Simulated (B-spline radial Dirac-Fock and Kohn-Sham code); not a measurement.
X-ray form factors of berkelium in several charge states

Method: Dirac-Fock densities. Computed with a radial finite-basis atomic code.

Configurations: Bk [Rn] 5f9 7s2; Bk³⁺ [Rn] 5f8; Bk⁵⁺ [Rn] 5f6; Bk⁷⁺ [Rn] 5f4. The first column is f₀ of Bk, the others are differences from it.

```
s (Å⁻¹)      Bk  Δ Bk³⁺  Δ Bk⁵⁺  Δ Bk⁷⁺
      0  97.000  -3.000  -5.000  -7.000
   0.05  95.354  -2.253  -4.127  -6.032
    0.1  91.588  -1.025  -2.566  -4.211
   0.15  87.127  -0.326  -1.438  -2.728
    0.2  82.421  -0.084  -0.786  -1.704
   0.25  77.678  -0.027  -0.412  -1.005
    0.3  73.111  -0.020  -0.201  -0.549
   0.35  68.870  -0.021  -0.089  -0.271
    0.4  65.012  -0.017  -0.030  -0.110
   0.45  61.531  -0.007  +0.006  -0.013
    0.5  58.389  +0.005  +0.034  +0.054
    0.6  52.930  +0.026  +0.082  +0.148
    0.7  48.320  +0.032  +0.102  +0.189
    0.8  44.359  +0.024  +0.086  +0.168
    0.9  40.920  +0.011  +0.049  +0.102
      1  37.903  -0.001  +0.008  +0.025
    1.1  35.220  -0.009  -0.024  -0.039
    1.2  32.799  -0.012  -0.041  -0.076
    1.4  28.539  -0.009  -0.039  -0.080
    1.6  24.890  -0.003  -0.018  -0.041
```
